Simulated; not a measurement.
Calculated with an electronic-structure code (gas phase, PBE0-D4/def2-TZVP geometries, no zero-point term in ΔE). CCSD(T)/CBS adds triple-zeta CCSD(T) − MP2 to the extrapolated MP2 energy (def2 sets, frozen cores). Functionals use def2-TZVPP. B3LYP here is the variant with VWN-RPA as its local correlation; programs differ in this. For Ge outer-core shells are correlated without core-valence functions, which leaves a few kJ/mol of doubt a bond. Scalar relativity is left out up to krypton. Each species was taken in one conformer, which may not be the lowest.

`C=N[SiH](N)F` + `F[CH]([GeH3])CCl` → `N[SiH](F)CCl` + `C=N[CH](F)[GeH3]`  (redistribution)

```tsv
level	ΔE (kJ/mol)	difference from CCSD(T)/CBS
PBE-D4	51.2	-13.4
ωB97M-V	62.2	-2.4
B2PLYP	63.7	-0.9
PBE0	57.2	-7.4
B3LYP	61.1	-3.5
HF/def2-TZVPP	74.9	10.3
HF/def2-QZVPP	75.5	10.9
MP2/def2-QZVPP	66.7	2.1
HF/CBS(def2)	75.6	11.0
CCSD/CBS(def2)	66.5	1.9
CCSD(T)/CBS	64.6	0
```

Largest T1 diagnostic among the species: 0.012.

From PBE to PBE0 (25 % exact exchange), in def2-TZVPP and without D4, ΔE moves by +5.5 kJ/mol. In def2-TZVPP, CCSD(T) changes the Hartree–Fock value by −11.8 kJ/mol (the triples alone add −2.0 kJ/mol) and MP2 changes it by −9.2 kJ/mol.

CCSD(T)/CBS has its own doubt, a few kJ/mol and more with outer-core shells, so smaller differences from it don't rank the levels.

Wall times of runs on species here (10 to 11 atoms): PBE-D4/def2-TZVPP single point (4 runs), 1.4 to 4.5 s each on 2 to 4 threads; PBE0-D4/def2-TZVP vibrational analysis, 2.1 min on 4 threads. They ran on various AMD EPYC, Arm Neoverse and Intel Xeon processors. The hosts were shared, and the program was a development build.
